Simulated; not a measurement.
The numbers below are computed, except where a source is named.
Fr47+, 40 electrons, occupied as [Kr] 4d4.

Level of theory: non-relativistic Kohn-Sham, LDA (Slater exchange, Perdew-Wang correlation), spin-unpolarised, spherical densities, point nucleus; relativity is left out, which matters for an element this heavy (a radial shooting solver on a logarithmic mesh with Libxc functionals).

Energy parts (eV):
total: -570003.39
kinetic: 569898.32
electron-nucleus: -1253058.54
Hartree: 121152.06
exchange-correlation: -7995.24

Orbitals (lengths in bohr, moments of r in powers of bohr):
| orbital | occ. | eigenvalue (eV) | <r^2> | <r> | <1/r> | <r^4> |
|---|---|---|---|---|---|---|
| 1s | 2 | -91639.53 | 0.0004043 | 0.01740 | 86.40 | 4.116e-07 |
| 2s | 2 | -17580.84 | 0.006228 | 0.07292 | 20.45 | 0.00006479 |
| 2p | 6 | -17057.91 | 0.004579 | 0.06153 | 20.49 | 0.00004027 |
| 3s | 2 | -5964.743 | 0.03686 | 0.1801 | 8.124 | 0.001993 |
| 3p | 6 | -5719.327 | 0.03363 | 0.1708 | 8.083 | 0.001727 |
| 3d | 10 | -5266.439 | 0.02547 | 0.1482 | 8.007 | 0.001100 |
| 4s | 2 | -2807.218 | 0.1411 | 0.3547 | 4.060 | 0.02742 |
| 4p | 6 | -2696.173 | 0.1385 | 0.3502 | 4.012 | 0.02683 |
| 4d | 4 | -2497.972 | 0.1296 | 0.3370 | 3.914 | 0.02440 |

The highest occupied level is 4d at -2498.0 eV. The electron density at the nucleus is 4.742e+05 e/bohr^3. Summed over all electrons, <r^2> = 2.203 bohr^2, which gives a Langevin (diamagnetic) susceptibility term of -1.74 x 10^-6 cm^3/mol. For comparison, the ionisation energy in NIST's Atomic Spectra Database is 2564 eV (theoretical). In exact Kohn-Sham theory the highest level is minus the ionisation energy, but local and semilocal functionals leave it too shallow, through self-interaction and a potential that decays too fast; potentials with the right tail come closer. Virial ratio -V/T = 2.00018. The density falls to 0.001 e/bohr^3 at r = 0.93 bohr.

Beside tabulated values, note that spin-unpolarised runs miss the spin-polarisation part of the exchange energy of open shells.

Timing: the calculation behind this needed 0.11 s of wall time on one thread (processor not recorded).
